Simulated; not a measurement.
One change: `O=C=N[SiH2]F` becomes `O=C=[N][InH2]`.

PBE0-D4/def2-TZVP geometries, multiplicity 1. Each molecule was computed in one conformer, which needn't be the lowest.

Elements past krypton have def2 core potentials.

| property | `O=C=N[SiH2]F` |
| --- | --- |
| size of the dipole moment (ωB97M-V/def2-TZVPP) / D | 1.71 |
| size of the dipole moment (PBE/def2-TZVPP) / D | 1.62 |
| LUMO energy (B3LYP/def2-TZVPP) / eV | -0.56 |
| HOMO energy (PBE0/def2-TZVPP) / eV | -8.95 |
| HOMO–LUMO gap (B3LYP/def2-TZVPP) / eV | 8.16 |
| size of the dipole moment (B3LYP/def2-TZVPP) / D | 1.77 |

Question: Give the same properties after the change, and the shifts. (Best estimate.)

Answer: the program gave:
| property | `O=C=[N][InH2]` | shift |
| --- | --- | --- |
| size of the dipole moment (ωB97M-V/def2-TZVPP) / D | 3.96 | 2.25 |
| size of the dipole moment (PBE/def2-TZVPP) / D | 3.64 | 2.02 |
| LUMO energy (B3LYP/def2-TZVPP) / eV | -2.40 | -1.84 |
| HOMO energy (PBE0/def2-TZVPP) / eV | -7.99 | 0.96 |
| HOMO–LUMO gap (B3LYP/def2-TZVPP) / eV | 5.37 | -2.79 |
| size of the dipole moment (B3LYP/def2-TZVPP) / D | 3.89 | 2.12 |

With PBE0 the HOMO rises by 0.96 eV and the LUMO falls by 1.78 eV, so the gap narrows by about 2.74 eV. PBE moves the HOMO by 0.89 eV and ωB97M-V by 0.97 eV. Dipoles are sizes alone; their direction can turn.

B3LYP here is the variant with VWN-RPA as its local correlation; programs differ in this.

Positive LUMOs are unbound, so they and the gaps depend on the basis.

Wall-clock times of runs on species here (6 to 7 atoms): PBE0-D4/def2-TZVPP single point (2 runs), 0.8 to 3 s each; B97M-V/def2-TZVPP single point (2 runs), 1.7 to 6 s each; wB97M-V/def2-TZVPP single point (2 runs), 2.7 to 9 s each; PBE0-D4/def2-TZVP relaxation (2 runs), 21 to 51 s each; PBE0-D4/def2-TZVP vibrational analysis (2 runs), 26 to 87 s each. They ran on 2 to 4 threads of Intel Xeon 6975P-C (where recorded). Some hosts were shared, so the times are rough. The program was a development build.
